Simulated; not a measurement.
A nudged elastic band was laid between two geometries of C2H6Cl2Ga (11 atoms, charge 0, multiplicity 2).

Level of theory: UKS PBE/def2-SVP.

```
movable images  : 7
climbing image  : yes
spring          : 5.0 eV/Å²
optimiser       : quadratic models (default)
start path      : through a guess of the saddle point
force threshold : 0.03 eV/Å
iteration limit : 60
end points      : relaxed
```

Initial state:

```xyz
11
Properties=species:S:1:pos:R:3
Ga 0.207 0.146 0.449
H 0.374 1.701 0.277
Cl 1.537 -1.218 -0.627
C -1.721 -0.158 -0.822
H -1.826 -1.230 -0.579
H -2.341 0.515 -0.202
C -1.442 0.227 -2.234
H -2.373 0.077 -2.837
H -1.167 1.295 -2.341
H -0.654 -0.401 -2.693
Cl -0.515 -0.675 2.340
```

Final state:

```xyz
11
Properties=species:S:1:pos:R:3
Ga 0.206 0.626 -0.136
H 0.314 0.374 2.350
Cl 1.886 -0.446 -1.101
C -1.632 0.280 -0.971
H -2.000 -0.576 -0.365
H -2.265 1.158 -0.730
C -1.563 -0.030 -2.462
H -2.567 -0.303 -2.854
H -1.211 0.840 -3.054
H -0.879 -0.874 -2.680
Cl -0.210 -0.771 2.734
```

Problem. What changes between the two ends?

Solution. Bonds broken: Ga1–H2, Ga1–Cl11. Bonds formed: H2–Cl11. C2H6Cl2Ga becomes C2H5ClGa + ClH.

Problem. What energy profile does the band end with?

Solution. The run converged. The highest image is number 3 of 0 to 8, 17.8 kcal/mol above the first end and 3.9 kcal/mol above the last; the last end lies 13.9 kcal/mol above the first. A vibrational analysis at the climbing image gives one clearly imaginary mode, 352i cm⁻¹: a first-order saddle point.

```tsv
image	path coordinate (Å)	energy (kcal/mol)	Ga1–H2 (Å)	Ga1–Cl11 (Å)	H2–Cl11 (Å)
0	0.00	0.0	1.57	2.18	3.27
1	0.82	1.4	1.57	2.18	3.12
2	1.64	11.6	1.70	2.27	2.38
3	2.46	17.8	1.78	2.61	1.61
4	2.95	14.8	2.10	2.97	1.36
5	3.44	14.1	2.34	3.28	1.33
6	3.93	14.0	2.37	3.26	1.33
7	4.43	13.9	2.41	3.24	1.32
8	4.92	13.9	2.50	3.22	1.32
```

Problem. What is the geometry of the highest image?

Solution. 
```xyz
11
Properties=species:S:1:pos:R:3:forces:R:3
Ga 0.104 0.138 0.044 0.01 0.00 0.00
H 0.322 0.852 1.659 0.00 -0.01 0.00
Cl 1.910 -0.858 -0.678 0.00 0.00 0.00
C -1.640 -0.024 -0.909 -0.01 0.01 -0.02
H -1.985 -1.048 -0.647 0.00 0.00 0.00
H -2.341 0.689 -0.429 0.00 0.00 0.00
C -1.538 0.178 -2.422 0.01 0.00 0.02
H -2.523 0.015 -2.910 0.00 0.00 0.00
H -1.214 1.206 -2.684 0.00 0.00 0.00
H -0.818 -0.524 -2.888 0.00 0.00 0.00
Cl -0.197 -0.345 2.593 0.00 0.00 0.00
```

Problem. What are the harmonic wavenumbers there?

Solution. 352i, 29, 62, 83, 112, 213, 240, 367, 445, 453, 540, 652, 909, 933, 1019, 1141, 1192, 1212, 1344, 1379, 1420, 1422, 2964, 2986, 3043, 3049, 3068 cm⁻¹.

The band took 12 iterations and about 13 core-minutes.

Run time: 3.3 min on 4 threads of Arm Neoverse V2, on a shared host, peak memory 0.26 GiB.
